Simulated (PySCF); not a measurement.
A PySCF script (with the pyscf-properties extension) for the NMR shieldings of SMILES [PH2][Ge@@H]1[CH2][NH][GeH2]1, CH8Ge2NP, on a GFN2-xTB geometry:

```python
import basis_set_exchange as bse
import numpy as np
from pyscf import gto, dft
from pyscf.prop import nmr

atoms = """
P     2.880743   -0.446547   -0.065388
Ge    0.759924   -0.018447    0.776138
C    -0.698499   -1.260116    0.136255
N    -1.562136   -0.268544   -0.482400
Ge   -0.986632    1.424660   -0.146320
H     2.432373   -0.320575   -1.373655
H     3.257281    0.888756   -0.010623
H     0.840922   -0.043996    2.317824
H    -1.185336   -1.804805    0.954747
H    -0.360969   -2.008624   -0.591630
H    -2.484742   -0.589081   -0.730436
H    -0.912841    2.187763   -1.477181
H    -1.984477    2.260042    0.674942
"""
names = dict.fromkeys(["P", "Ge", "C", "N", "H"], "pcSseg-1")
basis = {el: gto.basis.parse(bse.get_basis(n, elements=[el], fmt="nwchem")) for el, n in names.items()}
mol = gto.M(atom=atoms, basis=basis, charge=0, verbose=0)
mf = dft.RKS(mol, xc="PBE0")
mf.grids.level = 2
mf.grids.alignment = dft.numint.BLKSIZE   # the property module wants whole blocks of grid points
mf.conv_tol = 1e-9
mf.kernel()

calc = nmr.RKS(mf)   # GIAO
C = mf.mo_coeff
Co = C[:, mf.mo_occ > 0]
resp = mf.gen_response(singlet=True, hermi=2)
def vind(x):   # induced exchange potential for any number of trial vectors
    d = np.einsum("pi,xij,qj->xpq", C, 2 * x.reshape(-1, C.shape[1], Co.shape[1]), Co, optimize=True)
    return np.einsum("xpq,pi,qj->xij", resp(d - d.transpose(0, 2, 1)), C, Co, optimize=True).ravel()
mo1, _ = nmr.rhf.solve_mo1(calc, with_cphf=vind)
sigma = calc.kernel(mo1)
for i, s in enumerate(sigma):   # ppm
    w = np.linalg.eigvalsh((s + s.T) / 2)
    print("%2d %-2s iso %8.1f  s11 %8.1f  s22 %8.1f  s33 %8.1f" % (i, mol.atom_pure_symbol(i), w.mean(), *w))
```

Question: What does it print?

Answer: 
```
 0 P  iso    608.2  s11    545.8  s22    609.1  s33    669.6
 1 Ge iso   1379.8  s11   1223.3  s22   1388.2  s33   1528.0
 2 C  iso    132.1  s11     93.3  s22    126.9  s33    176.0
 3 N  iso    245.3  s11    166.7  s22    234.7  s33    334.7
 4 Ge iso   1358.1  s11   1192.9  s22   1296.8  s33   1584.5
 5 H  iso     29.9  s11     23.9  s22     28.1  s33     37.6
 6 H  iso     30.2  s11     24.4  s22     27.2  s33     38.8
 7 H  iso     26.0  s11     19.6  s22     21.8  s33     36.5
 8 H  iso     27.6  s11     22.6  s22     26.4  s33     33.7
 9 H  iso     27.8  s11     22.7  s22     26.8  s33     34.0
10 H  iso     32.3  s11     21.0  s22     29.6  s33     46.4
11 H  iso     25.7  s11     19.5  s22     20.9  s33     36.8
12 H  iso     25.5  s11     19.1  s22     20.6  s33     36.8
```

These numbers come from an equivalent density-fitted implementation of the same equations, which agrees with the script to about 0.01 ppm for H and up to a few tenths of a ppm for heavy atoms, so last digits may differ.

Relativistic effects, spin–orbit coupling among them, are left out; they matter for Ge and for the light atoms bonded to it.

Size and cost of the density-fitted run: 180 basis functions, 83 s wall time (63 s CPU) on 1 thread of an AMD EPYC, shared host; peak memory 0.78 GiB.
